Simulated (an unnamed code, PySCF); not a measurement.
Three-fold rotor about C1–S2 in CH6GeS (SMILES C[S][GeH3]); single points on GFN2-xTB geometries with the dihedral held.
Staggered geometry (60°) (charge 0, multiplicity 1):
```
atom    x (Å)    y (Å)    z (Å)
----  -------  -------  -------
C      1.4775  -0.0766   0.1452
S      0.9966   0.0518  -1.6135
Ge    -0.8183  -1.1850  -1.5572
H      1.6526  -1.1160   0.4083
H      2.3948   0.4917   0.2537
H      0.7014   0.3501   0.7745
H     -0.4962  -2.5793  -1.0918
H     -1.4038  -1.2302  -2.9291
H     -1.8216  -0.6152  -0.5913
```

Correlated levels freeze the cores. Filled d and f shells under p-block atoms count as core. CBS: X⁻³ extrapolation of the correlation energy, Hartree–Fock from the larger set. MP2 and its Hartree–Fock in def2-QZVPP are density fitted. Rows in 6-31G* carry no dispersion term and start afresh at each structure (6-31G* with six Cartesian d functions); the Pople sets are all-electron and without relativity.

Programs: unnamed code (Gaussian orbitals); PySCF for 6-31G* rows.

Energies above the staggered point (kcal/mol):

```tsv
dihedral (°)	PBE/def2-TZVPP	B3LYP/6-31G*	MP2/CBS(def2-TZVPP, def2-QZVPP) + ΔCCSD(T)/def2-TZVPP
0	1.222	1.267	1.190
20	0.888	0.926	0.882
40	0.294	0.309	0.301
60	0.000	0.000	0.000
80	0.228	0.238	0.241
100	0.831	0.867	0.834
120	1.223	1.268	1.190
```

Moments of inertia of the two ends about the bond: 3.192 and 367.105 u Å².

Fit V = V₃/2 (1 − cos 3φ) + V₆/2 (1 − cos 6φ), φ counted from the staggered point, and estimate the harmonic torsional frequency.


V₃ is the energy at φ = 60°; at φ = 20° (mean of both sides) V = 0.25 V₃ + 0.75 V₆. The reduced moment I₁I₂/(I₁ + I₂) = 3.165 u Å² gives F = 16.8576/I = 5.327 cm⁻¹ (a rough rule where the frame isn't a symmetric top). Near the minimum V = kφ²/2 with k = (9V₃ + 36V₆)/2, and ω = √(2Fk), with 1 kcal/mol = 349.755 cm⁻¹. For a rigid, symmetric methyl top the energies at 40° and 80° would be equal. Here they differ by more than the size of V₆ at every level, so the held geometries aren't a pure turn of the methyl group. V₃ is sound, but V₆ may be largely an artefact of these geometries, and k and ω, which depend on it, are rough.
- PBE/def2-TZVPP: V₃ = 1.22, V₆ = -0.059 kcal/mol, k = 1549 cm⁻¹/rad², ω = 128 cm⁻¹
- B3LYP/6-31G*: V₃ = 1.27, V₆ = -0.058 kcal/mol, k = 1629 cm⁻¹/rad², ω = 132 cm⁻¹
- MP2/CBS(def2-TZVPP, def2-QZVPP) + ΔCCSD(T)/def2-TZVPP: V₃ = 1.19, V₆ = -0.036 kcal/mol, k = 1648 cm⁻¹/rad², ω = 133 cm⁻¹

The unnamed code is a first-principles code.
